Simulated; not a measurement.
Ar III, 16 electrons, occupied as [Ne] 3s2 3p3.75 3d0.25 (fractional occupations, a model configuration). Method: Dirac Kohn-Sham, XLYP, spin-unpolarised, spherical densities, finite nucleus; open shells fill j = l - 1/2 first; Fermi nuclear charge, rms radius 3.4274 fm; computed with a radial shooting solver on a logarithmic mesh with Libxc functionals.

X-ray form factor f0, the Fourier transform of the density (f0(0) = 16):

| sin(theta)/lambda (1/angstrom) | f0 (electrons) |
|---|---|
| 0.05 | 15.708 |
| 0.1 | 14.907 |
| 0.15 | 13.778 |
| 0.2 | 12.529 |
| 0.25 | 11.324 |
| 0.3 | 10.261 |
| 0.4 | 8.662 |
| 0.5 | 7.622 |
| 0.6 | 6.871 |
| 0.8 | 5.606 |
| 1 | 4.436 |
| 1.25 | 3.242 |
| 1.5 | 2.427 |
| 2 | 1.618 |

The run behind this took 0.12 s on one thread (processor not recorded).
